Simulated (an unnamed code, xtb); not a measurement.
C4H7FGe: 4 structures ranked

4 gas-phase structures of C4H7FGe, from a drawn sample of its isomers (lower ones may exist). Each was relaxed with GFN2-xTB:

A. `FC1=C[CH2][GeH2][CH2]1`, a singlet
B. `FC1=[CH][GeH2][CH2]C1`, a singlet
C. `CCC#[C][GeH2][F]`, a singlet
D. `[F][GeH]1[CH2]C=C[CH2]1`, a singlet

Q: Which do you expect lowest at r2SCAN-D4/def2-SVP, and how would the others follow?

A: Calculated order at r2SCAN-D4/def2-SVP: D (0.000), B (1.145), A (1.147), C (1.398) eV. Less than 1 kcal/mol parts B and A, so the order within that pair means little.

Energies above the lowest of each column, in eV; the last columns are at PBE0-D3(BJ)/def2-SVP geometries and were run for some of them only (a dash: not run or not comparable):

```csv
structure,GFN2-xTB,HF/STO-3G,r2SCAN-D4/def2-SVP,PBE0-D3(BJ)/def2-SVP,CCSD(T)/def2-SVP + ΔMP2/def2-TZVPP
D,0.000,0.078,0.000,0.000,0.000
B,1.229,0.036,1.145,1.172,1.384
A,1.175,0.000,1.147,1.151,1.363
C,0.734,1.328,1.398,–,–
```

CCSD(T)/def2-SVP + ΔMP2/def2-TZVPP puts D lowest of those it was run on; HF/STO-3G picks A. CCSD(T)/def2-SVP + ΔMP2/def2-TZVPP orders those it was run on as D (0.000), A (1.363), B (1.384) eV. Less than 1 kcal/mol parts A and B, so the order within that pair means little. Flexible structures stand in one conformer each, not always the lowest. Frequencies (GFN2-xTB) were run for A, B, D alone. ΔMP2 is the change of the MP2 energy from the smaller to the larger basis.

Over these structures GFN2-xTB departs from r2SCAN-D4/def2-SVP by 0.263 eV on average once a common shift is removed. The r2SCAN-D4/def2-SVP energy: about 1.7 s on a shared host (unnamed code).

Hardware used for the timed runs behind this: 4 threads of Arm Neoverse V2. The machines were shared, and the unnamed code was a development build.
